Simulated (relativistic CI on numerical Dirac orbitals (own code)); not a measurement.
# U6+: N4,5 absorption edge

Computed with this model: Dirac-Coulomb-Breit CI, separate exchange-only KLI orbitals for each configuration, model QED (radiative potential, 1s self-energy scaled to tabulated hydrogen-like ionisation energies), valence Slater integrals scaled by 0.8, multiplet model of core-to-valence dipole absorption; configurations [Xe] 4f14 5d10 6s2 6p6 → [Kr] 4d9 4f14 5s2 5p6 5d10 5f 6s2 6p6; 10 K; Lorentzian 3 eV and Gaussian 0.5 eV FWHM. Energies are those of the free ion, without screening or charge transfer. The branching ratio is the share of the lower-energy edge in the whole absorption, uncertain by about 0.02 where the edges overlap. S is read from ⟨S²⟩ = S(S + 1).

free ion: ground-state S = 0.00, centroid 763.77 eV, branching ratio 0.648. Peaks (eV, height): 749.0 (100), 790.5 (56).

The statistical ratio of this edge is 3/5 = 0.600. Values above it arise where the holes sit mainly in the j = l + 1/2 valence subshell or the ground state has high spin; values below it where core-valence Coulomb terms move weight to the upper edge, as in nearly empty shells. At deep edges of heavy elements the radial integrals of the two core levels differ, which raises the baseline.

Strongest unbroadened transitions for free ion:

```json
{"Energy (eV)": "747.33", "Relative strength": "0.2"}
{"Energy (eV)": "749.22", "Relative strength": "100.0"}
{"Energy (eV)": "790.51", "Relative strength": "54.5"}
```
